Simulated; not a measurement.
CH5ClNSi, SMILES `CN[SiH]Cl` radical, relaxed with UKS PBE-D4/def2-SVP from a rough embedded geometry. The force threshold is 0.03 eV/Å; the program also tests the step.

The species carries charge 0 and has multiplicity 2.

Start:

```xyz
9

C     1.044    0.518   -0.459
N    -0.230    0.508    0.143
Si   -1.464   -0.647   -0.140
Cl   -0.901   -2.317    0.699
H     1.652   -0.420   -0.213
H     0.990    0.516   -1.608
H     1.655    1.375   -0.194
H    -0.082    0.608    1.139
H    -2.664   -0.140    0.633
```

```
         step  energy (eV)  largest force (eV/Å)  largest move (Å)
            1  -22987.9028                 3.169             0.000
            2  -22988.3377                 1.073             0.197
            3  -22988.4006                 0.642             0.116
            4  -22988.4431                 0.246             0.200
            5  -22988.4665                 0.269             0.196
 6 (rejected)  -22988.4653                 0.482             0.167
            7  -22988.4868                 0.148             0.083
            8  -22988.4941                 0.111             0.100
            9  -22988.4978                 0.169             0.123
           10  -22988.5041                 0.166             0.065
11 (rejected)  -22988.4985                 0.731             0.180
           12  -22988.5131                 0.073             0.088
           13  -22988.5189                 0.119             0.098
           14  -22988.5246                 0.256             0.146
           15  -22988.5315                 0.075             0.051
           16  -22988.5332                 0.113             0.128
           17  -22988.5370                 0.103             0.032
           18  -22988.5371                 0.079             0.019
           19  -22988.5385                 0.041             0.039
           20  -22988.5388                 0.020             0.023
```

End:

```xyz
9

C     1.124    0.388   -0.357
N    -0.116    0.404    0.397
Si   -1.616   -0.361   -0.064
Cl   -1.166   -2.360   -0.569
H     2.002    0.307    0.321
H     1.140   -0.503   -1.017
H     1.270    1.290   -0.996
H    -0.186    1.166    1.080
H    -2.451   -0.331    1.206
```

Hardware: 4 threads of an Arm Neoverse V2 on a shared host. Wall time 26 s, peak host memory 0.17 GiB.
